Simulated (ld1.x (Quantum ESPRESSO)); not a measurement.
## Cr (Z = 24) ultrasoft: all-electron and pseudo phase curves

```json
{
 "Element": "chromium",
 "Generator": "ld1.x (Quantum ESPRESSO) 7.5",
 "Type": "ultrasoft",
 "Functional": "PBE",
 "Relativity": "scalar-relativistic",
 "Frozen core": "[Ne]",
 "Valence charge": "14",
 "Reference configuration": "3s2 3p6 3d5 4s1 4p0",
 "Partial waves": "3s (bound): rcut 1.20, rcutus 1.45 bohr; 4s (bound): rcut 1.20, rcutus 1.45 bohr; 3p (bound): rcut 1.50, rcutus 1.70 bohr; 4p (bound, empty): rcut 1.50, rcutus 1.70 bohr; 3d (bound): rcut 0.95, rcutus 1.25 bohr; 3d channel at 4.7 Ry: rcut 0.95, rcutus 1.25 bohr",
 "Local potential": "all-electron potential smoothed inside 1.10 bohr (lloc = -2)",
 "Core correction": "a·sin(br)/r model core inside 0.85 bohr",
 "Augmentation charge": "built from norm-conserving waves at rcut, not smoothed further"
}
```

The phase is arctan(r·u′/u) with u = r·R(r), unwrapped; energies in Ry, scanned from -7 to 5 Ry. A pole is an energy at which the radial function vanishes at the test radius. The pseudo phase is shifted by a multiple of π to meet the all-electron one at the reference energy, and phase errors are pseudo minus all-electron; the curves can meet again beyond the range given. Levels narrower than the energy grid can be missing from the lists of poles.

| channel | radius (bohr) | reference energy (Ry) | poles, all-electron | poles, pseudo | unbroken range about the reference energy with phases within 0.05 rad | phase error 1 Ry above the reference energy (rad) |
| --- | --- | --- | --- | --- | --- | --- |
| s | 1.85 | -0.29 | -5.19 | -5.23, -1.89 | not even at the reference energy | +0.442 |
| p | 1.85 | -0.07 | -2.94 | -2.93, 0.07 | not even at the reference energy | -2.848 |
| d | 1.85 | -0.21 | 0.63 | 0.59 | not even at the reference energy | -0.011 |

A Bessel basis up to 400 Ry misses an occupied level by 1.12 Ry, so cutoffs and ghosts were not judged. Its overlap operator is not positive definite in a basis up to 400 Ry (lowest eigenvalue p -0.16), so the file is unfit for use: the generalised eigenproblem breaks down once the basis is large enough, and its test numbers describe a broken file. The potential misses its own reference levels by up to 0.8 eV.

Phases in the p channel:

| E (Ry) | all-electron | pseudo |
| --- | --- | --- |
| -7.00 | 1.336 | 1.353 |
| -6.74 | 1.328 | 1.348 |
| -6.48 | 1.320 | 1.341 |
| -6.22 | 1.311 | 1.334 |
| -5.96 | 1.300 | 1.325 |
| -5.70 | 1.287 | 1.315 |
| -5.44 | 1.271 | 1.302 |
| -5.18 | 1.252 | 1.285 |
| -4.92 | 1.225 | 1.263 |
| -4.66 | 1.188 | 1.231 |
| -4.40 | 1.131 | 1.178 |
| -4.14 | 1.024 | 1.077 |
| -3.88 | 0.761 | 0.800 |
| -3.62 | -0.187 | -0.356 |
| -3.36 | -1.207 | -1.284 |
| -3.10 | -1.493 | -1.506 |
| -2.84 | -1.607 | -1.595 |
| -2.58 | -1.671 | -1.643 |
| -2.32 | -1.713 | -1.674 |
| -2.06 | -1.746 | -1.696 |
| -1.80 | -1.772 | -1.714 |
| -1.54 | -1.797 | -1.728 |
| -1.28 | -1.819 | -1.740 |
| -1.02 | -1.842 | -1.752 |
| -0.76 | -1.865 | -1.762 |
| -0.50 | -1.890 | -1.774 |
| -0.24 | -1.917 | -1.791 |
| 0.02 | -1.947 | -1.986 |
| 0.28 | -1.981 | -4.907 |
| 0.54 | -2.021 | -4.926 |
| 0.80 | -2.068 | -4.937 |
| 1.06 | -2.125 | -4.947 |
| 1.32 | -2.196 | -4.955 |
| 1.58 | -2.287 | -4.963 |
| 1.84 | -2.405 | -4.972 |
| 2.10 | -2.560 | -4.980 |
| 2.36 | -2.763 | -4.989 |
| 2.62 | -3.015 | -4.997 |
| 2.88 | -3.296 | -5.007 |
| 3.14 | -3.568 | -5.016 |
| 3.40 | -3.798 | -5.026 |
| 3.66 | -3.978 | -5.037 |
| 3.92 | -4.114 | -5.048 |
| 4.18 | -4.218 | -5.059 |
| 4.44 | -4.299 | -5.072 |
| 4.70 | -4.362 | -5.085 |
| 4.96 | -4.413 | -5.099 |

Run time: the run behind this needed 2.5 s on one thread (processor not recorded).
